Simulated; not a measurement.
CH2Cl2, charge +1, doublet, at a GFN2-xTB geometry (a state made from the parent by changing its charge; the spin is typed, not shown lowest); the program with MP2/STO-3G.

This input is right and runs as meant.

The input:
Input:
```yaml
crystal:
  periodic: [false, false, false]
  atoms:
    - {symbol: Cl, position_ang: [-1.48131343, 0.22251742, -0.01946418]}
    - {symbol: C, position_ang: [-0.00650185, -0.72482176, 0.05476107]}
    - {symbol: Cl, position_ang: [1.48507175, 0.19645772, -0.01218985]}
    - {symbol: H, position_ang: [-0.01401971, -1.32008177, 0.98798606]}
    - {symbol: H, position_ang: [-0.01086066, -1.45356506, -0.77843402]}
basis:
  gaussian:
    orbitals: STO-3G
total_charge: 1
magnetization: {spin_polarized: true, initial_magnetization: 1}
correlation: {method: mp2}
```

It converges to -947.40724 Eh.

Edit:
```diff
 magnetization: {spin_polarized: true, initial_magnetization: 1}
-correlation: {method: mp2}
+correlation: {method: ccsdt_}
```

Question: Predict the outcome of the edited job.

Answer: The method is typed in another program's spelling. The program stops before any SCF cycle: `Error: YAML parse error: error: line 14 column 23: unknown variant 'ccsdt_', expected one of mp2, rpa, ccsd, ccsd_t, bccd, bccd_t, ccsdt, ccsdt_q, ccsdt_q_b, ccsdtq, fci, sc_nevpt2, fic_nevpt4_sd, fic_mrcisd_q, fic_mrcisd_q_relaxed`.

Edit:
```diff
 crystal:
-  periodic: [false, false, false]
   atoms:
```

Question: What happens when this is run?

Answer: periodic was left out. The program stops before any SCF cycle: `Error: YAML parse error: error: line 2 column 3: crystal: missing field 'lattice' (a structure is typed as 'lattice' and 'atoms', a molecule's as 'atoms' in Å alone, or read from a run's directory, 'checkpoint')`.

Edit:
```diff
 total_charge: 1
-magnetization: {spin_polarized: true, initial_magnetization: 1}
 correlation: {method: mp2}
```

Question: What happens when this is run?

Answer: The magnetization block was left out for an open shell. The run ends without an error, but with the result of another method (restricted open-shell): -947.40701 Eh against -947.40724 Eh for the correct input (0.145 kcal/mol).

Edit:
```diff
 crystal:
-  periodic: [false, false, false]
+  periodic: [true, true, true]
   atoms:
```

Question: What happens when this is run?

Answer: periodic was left true beside a Gaussian basis. The program stops before any SCF cycle: `Error: YAML parse error: error: line 2 column 3: crystal: missing field 'lattice' (a structure is typed as 'lattice' and 'atoms', a molecule's as 'atoms' in Å alone, or read from a run's directory, 'checkpoint')`.
